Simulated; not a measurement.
The structure below was handed to an optimiser as a first guess. Ge3H7 (intended: SMILES [GeH2][GeH2][GeH3]), every atom displaced at random, sigma 0.20 A.

```xyz
10

Ge     2.2670     0.9556     0.3248
Ge     0.4172    -0.4085     0.2352
Ge    -1.7530     0.1901     0.5298
H      3.4248    -0.2411    -0.5397
H      2.0850     1.8422    -0.4319
H      0.4691    -0.8450    -1.7631
H      0.3708    -2.2814     0.0075
H     -2.9065    -0.8914     0.1161
H     -2.4962     1.3115    -0.1889
H     -1.8782     0.3679     1.7101
```
Charge 0, spin multiplicity 2.

Method: PBE0/def2-TZVP, unrestricted.

After 21 energy evaluations the energy has fallen by 682.1 kJ/mol and the intended bonds are there. Against the start: Newly counted as bonds: Ge1–H4 (1.88 → 1.54 Å), Ge2–H6 (2.05 → 1.54 Å), Ge2–H7 (1.89 → 1.54 Å). The end point (C1): minimum.

Final geometry:
```xyz
10

Ge     2.1374     0.6516     0.1891
Ge     0.2804    -0.8112    -0.3478
Ge    -1.8059     0.1335     0.4489
H      3.5085     0.1273    -0.2906
H      1.9391     2.0929    -0.3275
H      0.1944    -1.0516    -1.8709
H      0.5279    -2.1733     0.3262
H     -2.9854    -0.7884     0.0980
H     -2.0427     1.5066    -0.2003
H     -1.7537     0.3125     1.9746
```

At the end point <S²> = 0.75. Bonds are judged by distance (1.2 times the sum of covalent radii, 1.32 for bridging hydrogen, 1.5 where pieces are held stiffly; atoms across a flat four-ring of two O, N, S or halogen bridges, and doubly bridged s-block atoms, are not joined).
